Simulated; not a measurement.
Results of a calculation; reference values are marked as such.
Ra II, configuration [Rn] 7s1.

Code: a radial shooting solver on a logarithmic mesh with Libxc functionals. Model: scalar-relativistic Kohn-Sham, LB94 model potential, spin-polarised, spherical densities, finite nucleus; open shells are filled with parallel spins first (spin-orbit coupling, left out, can overturn this in heavy ions); Fermi nuclear charge, rms radius 5.7211 fm.

Energy parts (hartree):
| part | energy |
|---|---|
| kinetic | 28901.8685 |
| electron-nucleus | -62835.5267 |
| Hartree | 9406.6840 |
(The LB94 potential has no energy functional, so no total or exchange-correlation energy is given.)

Orbitals (lengths in bohr, moments of r in powers of bohr; <r^-3> diverges for s and p1/2; r(max) is where P^2 peaks):
| orbital | occ. | eigenvalue (hartree) | <r^-3> | r(max) |
|---|---|---|---|---|
| 1s up | 1 | -3838.630 | - | 0.008777 |
| 1s down | 1 | -3838.629 | - | 0.008777 |
| 2s up | 1 | -706.5944 | - | 0.05161 |
| 2s down | 1 | -706.5941 | - | 0.05161 |
| 2p up | 3 | -595.9499 | 39650 | 0.04359 |
| 2p down | 3 | -595.9496 | 39650 | 0.04359 |
| 3s up | 1 | -175.8784 | - | 0.1458 |
| 3s down | 1 | -175.8781 | - | 0.1458 |
| 3p up | 3 | -144.7831 | 9442 | 0.1475 |
| 3p down | 3 | -144.7829 | 9442 | 0.1475 |
| 3d up | 5 | -115.8225 | 1091 | 0.1203 |
| 3d down | 5 | -115.8223 | 1091 | 0.1203 |
| 4s up | 1 | -43.48398 | - | 0.3261 |
| 4s down | 1 | -43.48370 | - | 0.3261 |
| 4p up | 3 | -33.34755 | 2400 | 0.3466 |
| 4p down | 3 | -33.34734 | 2400 | 0.3466 |
| 4d up | 5 | -22.46171 | 250.6 | 0.3507 |
| 4d down | 5 | -22.46153 | 250.6 | 0.3507 |
| 4f up | 7 | -10.68728 | 54.79 | 0.3078 |
| 4f down | 7 | -10.68707 | 54.79 | 0.3078 |
| 5s up | 1 | -9.41362 | - | 0.6859 |
| 5s down | 1 | -9.41320 | - | 0.6859 |
| 5p up | 3 | -6.35136 | 535.9 | 0.7636 |
| 5p down | 3 | -6.35132 | 535.8 | 0.7637 |
| 5d up | 5 | -3.01355 | 43.09 | 0.8809 |
| 5d down | 5 | -3.01378 | 43.09 | 0.8810 |
| 6s up | 1 | -1.70529 | - | 1.496 |
| 6s down | 1 | -1.70640 | - | 1.496 |
| 6p up | 3 | -0.99831 | 81.34 | 1.811 |
| 6p down | 3 | -1.00736 | 78.96 | 1.819 |
| 7s up | 1 | -0.41843 | - | 3.625 |
| 7s down | 0 | -0.46119 | - | 3.649 |

The highest occupied level is 7s up at -11.386 eV. The configuration is held as typed, so some empty levels lie below it. The spin density at the nucleus is 138.6 e/bohr^3 (1s 0.6, 2s 0.2, 3s 0.1, 4s 0.2, 5s 0.5, 6s 4.7, 7s 132.3). The density falls to 0.001 e/bohr^3 at r = 4.70 bohr. Spin moment in Bohr magnetons: 1.

Cost: the run behind this took 2.4 s on one thread (processor not recorded).
